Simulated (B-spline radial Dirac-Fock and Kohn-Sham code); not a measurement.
The computed values come from a radial finite-basis atomic code: the Dirac equation of a negative muon with reduced mass in the field of a spherical finite nucleus, with the Uehling potential to all orders; nuclear polarisation, deformation, hyperfine structure, self-energy, higher-order vacuum polarisation, relativistic recoil and electron screening are left out. The nuclear charge is a Fermi distribution (skin thickness 2.3 fm).

Question: A muonic atom of atomic mass 212.00 u emits these computed lines: 2p3/2 → 1s1/2 6369 keV, 3d5/2 → 2p3/2 2828 keV, 4f7/2 → 3d5/2 1082 keV, 5g9/2 → 4f7/2 497.7 keV. Which element is it, and what rms charge radius was used?

Answer: Radium (Z = 88, nuclide ²¹²Ra); the high transitions hardly feel the nucleus and fix Z. The 2p → 1s line lies 12690 keV below the value for a point nucleus without QED, which for this nuclear model gives a radius near 5.60 fm (5.5991 fm was used).
